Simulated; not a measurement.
Cost against result

Saddle point of C5H15OSn, doublet (C₄H₁₂Sn ([CH3][Sn]([CH3])([CH3])[CH3]) + CH₃O ([CH3][O]) → C₄H₁₁Sn ([CH2][Sn]([CH3])([CH3])[CH3]) + CH₄O ([CH3][OH]); bonds formed: H1–O7; bonds broken: H1–C2), PBE0-D4/def2-TZVP structure:

```
22
angstrom
H 0.2721 -1.3014 1.1484
C -0.4189 -1.5111 0.1205
Sn -0.6965 0.5018 -0.5629
C -1.8685 0.4899 -2.3649
C -1.6945 1.5936 0.9840
C 1.2456 1.3260 -0.9377
O 1.0579 -1.1428 2.1154
C 2.2970 -1.6500 1.7490
H -1.3013 -2.0366 0.4858
H 0.1845 -2.1599 -0.5147
H -2.8453 0.0424 -2.1769
H -2.0131 1.5114 -2.7202
H -1.3624 -0.0839 -3.1423
H -2.6959 1.1933 1.1480
H -1.1253 1.5065 1.9099
H -1.7782 2.6477 0.7172
H 1.7706 0.7399 -1.6931
H 1.1641 2.3548 -1.2908
H 1.8277 1.3168 -0.0156
H 2.9765 -1.4344 2.5844
H 2.7143 -1.1658 0.8552
H 2.2897 -2.7382 1.6014
```

Barriers are electronic and count from the start structure reached by relaxing down the imaginary mode. Spin–orbit coupling is left out.

Program: an electronic-structure code. Basis: as named in each row. Cores are frozen in the correlated methods; orbitals are unrestricted. Filled d shells of the heavier atoms are correlated. Core potentials replace the inner electrons of the atoms past krypton. The def2 sets are not built for correlating such inner shells, so the correlated values are less sure here. B3LYP uses VWN-RPA correlation. Extrapolation: Hartree–Fock as exp(−7.88 √X), correlation as X^−2.97.

Times are rough, for one single point on 11 threads of a shared host (AMD EPYC 7R13), with one NVIDIA H100 (or a share of it) where marked.

The estimate by CCSD(T) at an estimated basis limit (MP2 extrapolated from triple and quadruple zeta, plus CCSD(T) − MP2 in triple zeta) is 48.1 kJ/mol.

```json
{"method": "SPW92", "basis": "def2-SVP", "time (s)": "1", "barrier (kJ/mol)": "-16.2", "method less estimate": "-64.3"}
{"method": "PBE-D4", "basis": "def2-SVP", "time (s)": "2", "barrier (kJ/mol)": "13.0", "method less estimate": "-35.1"}
{"method": "PBE0-D4", "basis": "def2-SVP", "time (s)": "3", "barrier (kJ/mol)": "37.3", "method less estimate": "-10.8"}
{"method": "BLYP-D4", "basis": "def2-TZVPP", "time (s)": "6 (H100)", "barrier (kJ/mol)": "21.3", "method less estimate": "-26.8"}
{"method": "PBE0-D4", "basis": "def2-TZVPP", "time (s)": "6 (H100)", "barrier (kJ/mol)": "37.6", "method less estimate": "-10.5"}
{"method": "CCSD(T)", "basis": "def2-SVP", "time (s)": "6 (H100)", "barrier (kJ/mol)": "59.6", "method less estimate": "11.5"}
{"method": "SPW92", "basis": "def2-TZVPP", "time (s)": "8 (H100)", "barrier (kJ/mol)": "-14.1", "method less estimate": "-62.2"}
{"method": "r2SCAN-D4", "basis": "def2-TZVPP", "time (s)": "8 (H100)", "barrier (kJ/mol)": "27.9", "method less estimate": "-20.2"}
{"method": "B3LYP-D4", "basis": "def2-TZVPP", "time (s)": "8 (H100)", "barrier (kJ/mol)": "37.9", "method less estimate": "-10.2"}
{"method": "r2SCAN0-D4", "basis": "def2-TZVPP", "time (s)": "8 (H100)", "barrier (kJ/mol)": "47.1", "method less estimate": "-1.0"}
{"method": "wB97X-V", "basis": "def2-TZVPP", "time (s)": "8 (H100)", "barrier (kJ/mol)": "52.2", "method less estimate": "4.1"}
{"method": "CAM-B3LYP-D4", "basis": "def2-TZVPP", "time (s)": "9 (H100)", "barrier (kJ/mol)": "46.0", "method less estimate": "-2.1"}
{"method": "wB97M-V", "basis": "def2-SVP", "time (s)": "10", "barrier (kJ/mol)": "52.4", "method less estimate": "4.4"}
{"method": "BHLYP-D4", "basis": "def2-TZVPP", "time (s)": "10 (H100)", "barrier (kJ/mol)": "67.4", "method less estimate": "19.3"}
{"method": "PBE-D4", "basis": "def2-TZVPP", "time (s)": "11 (H100)", "barrier (kJ/mol)": "14.4", "method less estimate": "-33.7"}
{"method": "wB97M-V", "basis": "def2-TZVPP", "time (s)": "11 (H100)", "barrier (kJ/mol)": "54.0", "method less estimate": "5.9"}
{"method": "PBE-QIDH", "basis": "def2-TZVPP", "time (s)": "11 (H100)", "barrier (kJ/mol)": "49.8", "method less estimate": "1.7"}
{"method": "MP2", "basis": "def2-QZVPP", "time (s)": "12 (H100)", "barrier (kJ/mol)": "46.8", "method less estimate": "-1.3"}
{"method": "B97M-V", "basis": "def2-TZVPP", "time (s)": "12 (H100)", "barrier (kJ/mol)": "43.7", "method less estimate": "-4.4"}
{"method": "B2PLYP", "basis": "def2-TZVPP", "time (s)": "12 (H100)", "barrier (kJ/mol)": "41.9", "method less estimate": "-6.2"}
{"method": "RPA on PBE", "basis": "def2-TZVPP", "time (s)": "13 (H100)", "barrier (kJ/mol)": "47.2", "method less estimate": "-0.9"}
{"method": "CCSD(T)", "basis": "def2-TZVPP", "time (s)": "100 (H100)", "barrier (kJ/mol)": "49.9", "method less estimate": "1.8"}
```

All methods are single points on the PBE0-D4 structures; a negative value means that the method puts the saddle structure below the start.

T1 diagnostic: at most 0.016. ⟨S²⟩ of the unrestricted Hartree–Fock references: 0.76 to 0.79 (a pure state has 0.75).

Labels in which every atom is bracketed show which atoms are joined, not bond orders.
